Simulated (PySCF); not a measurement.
Isomers of C2H6BN. All species are isolated molecules in the gas phase. One relaxed conformer stands for each flexible species; it need not be the lowest. Strings in code marks are SMILES.

Quantity: vertical ionisation energy (energy after one electron is removed minus that of the parent at the parent's geometry), in eV.

A: `[H]/N=C\CB`
B: `B=NCC`
C: `C=BCN`
D: `N[C@@H]1BC1`
E: `[H]/B=C/NC`

Question: Put the candidates in order of vertical ionisation energy (energy after one electron is removed minus that of the parent at the parent's geometry), lowest first, for B3LYP/6-31G* // B3LYP-D3(BJ)/def2-TZVP (PySCF).

Answer: E (7.13 eV), C (8.32 eV), D (8.63 eV), A (9.70 eV), B (9.85 eV)
